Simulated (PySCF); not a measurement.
Compounds:
1. `CCCC#CC[SiH3]`, C6H12Si
2. `InChI=1S/C6H7N/c1-2-5-7-6-3-4-6/h1,5-6H,3-4H2/b7-5-`
3. `CC#C[SiH2]C=O`, C4H6OSi
4. `C#C/C(C=C)=N\C`, C6H7N
5. `CC(C)CC(=O)F`, C5H9FO
6. SMILES C=C=C(C)[SiH2]CC, C6H12Si
7. SMILES CC(C)(C)C(=O)F, C5H9FO

[PySCF 2.14: PBE0/pcSseg-1 with gauge-including orbitals; geometry: GFN2-xTB; no relativistic terms; no solvent model; a single conformation; averaged over atoms made equivalent by symmetry, fast rotation or ring inversion]

References, each an isolated molecule treated in the same way: ¹H (31.72 ppm), ¹³C (186.93 ppm) vs TMS. Shifts are as computed. Against solution values, carbons near 30 ppm lie about +3 ppm off and those near 130 ppm about +5 ppm. Of 1211 compounds with measured shifts, 218 miss one by over three times the rms of a fit or turn the order of signals round; such compounds aren't used in these exercises.

Q: Which show a ¹³C signal above 185 ppm?

A: 3 (241.0: carbonyl carbon); 6 (220.9: central carbon of an allene).

Q: Which show a ¹H signal above 9 ppm from a carbon-bound hydrogen?

A: 3 (12.11: hydrogen on a carbonyl carbon).

Q: Which give exactly 3 ¹³C signals?

A: 7 (δ 177.6, 40.3, 28.1).

Time and hardware: 7 timed runs behind this (PBE0/pcSseg-1 NMR shielding; inputs of 12 to 19 atoms) took 15 s to 1.8 min of wall time each (median 39 s), on one thread of various AMD EPYC, Arm Neoverse and Intel Xeon processors (where recorded). Some hosts were shared, so the times are rough.
